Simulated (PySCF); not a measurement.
**Unknown compound**

Molecular formula: C$_{5}$H$_{5}$FO. Simulated spectra:

¹H NMR (600 MHz, computed): δ 8.55 (dtd, J = 18.2, 12.0, 1.4 Hz, 1H), 7.10 (tdd, J = 12.4, 9.3, 1.0 Hz, 1H), 6.23 (dt, J = 11.7, 1.3 Hz, 1H), 6.09 (dd, J = 18.2, 1.1 Hz, 1H), 5.82 (ddq, J = 12.4, 4.6, 1.4 Hz, 1H).

¹³C{¹H} NMR (computed): δ 164.7 (C, d, J = 388.0 Hz), 162.8 (CH, d, J = 21.3 Hz), 142.1 (CH), 140.8 (CH2), 118.3 (CH, d, J = 78.0 Hz).

PySCF 2.14 calculation with coordinates at the GFN2-xTB level, GIAO PBE0/pcSseg-1 shieldings and J: B3LYP/pcJ-1 (spin–dipole term only in couplings to heteroatoms); one conformer, gas phase, no relativistic terms.

References, each an isolated molecule treated in the same way: ¹H (σref 31.72), ¹³C (σref 186.93) against TMS.

Which candidate is it?
A. C=C(C)C(F)=C=O
B. C=CC(=O)/C=C\F
C. C=C/C(C=O)=C/F
D. O=CC#CCCF
E. C=CC(=C)C(=O)F
F. C=C/C=C\C(=O)F

## Answers

F. 

Rings plus π bonds: 3 (no ring in the answer). 5 carbon signals for 5 carbons: no two carbons are equivalent. Carbon types of the structure: 1 × C, 3 × CH, 1 × CH2, which accounts for all hydrogens. δC 162.8: β carbon of a C=C–C=O unit; conjugation with the carbonyl draws π density from the β position. δC 142.1: alkene CH; the olefinic region. δC 140.8: terminal =CH2 carbon; as expected for a trigonal carbon in a double bond. δC 118.3: α carbon of a C=C–C=O unit; as expected for a trigonal carbon in a double bond. δH 8.55: hydrogen on an alkene CH. The protons at 6.09 and 8.55 share a coupling of 18.2 Hz (vicinal, trans across C=C). The protons at 7.10 and 5.82 share a coupling of 12.4 Hz (vicinal, cis across C=C). The protons at 8.55 and 7.10 share a coupling of 12.3 Hz (vicinal). The protons at 6.23 and 8.55 share a coupling of 11.7 Hz (vicinal, cis across C=C).

The others: C=C(C)C(F)=C=O would give 3 signals for carbon-bound and other non-exchanging H, not 5; C=CC(=C)C(=O)F has carbons computed at 162.3, 145.8, 139.2, 138.3, 131.7, with a different DEPT pattern; C=C/C(C=O)=C/F has carbons computed at 192.0, 178.0, 131.9, 131.6, 127.1; O=CC#CCCF would give 3 signals for carbon-bound and other non-exchanging H, not 5; C=CC(=O)/C=C\F has carbons computed at 188.4, 165.7, 141.1, 140.5, 121.4.

C–F couplings over four or more bonds (about 3 Hz to the para carbon of a fluoroarene) are left out. Common functionals overestimate the size of one-bond C–F couplings by tens of Hz; these are unscaled. Splittings below 1 Hz are ignored in the labels, and close J values are merged. Unscaled 3J(H,H) at this level run about 10 % above measured values. Shifts are as computed. Against solution values, carbons near 30 ppm lie about +3 ppm off and those near 130 ppm about +5 ppm. Of 1211 compounds with measured shifts, 218 miss one by over three times the rms of a fit or turn the order of signals round; such compounds aren't used in these exercises.

Wall-clock times with 12 atoms in the input: PBE0/pcSseg-1 NMR shielding (6 runs), 10 to 41 s each; B3LYP/pcJ-1 indirect spin-spin coupling, 28 s. They ran on one thread of Arm Neoverse V2 (where recorded). The times give a sense of scale, and aren't a controlled comparison. Some hosts were shared, so the times are rough.
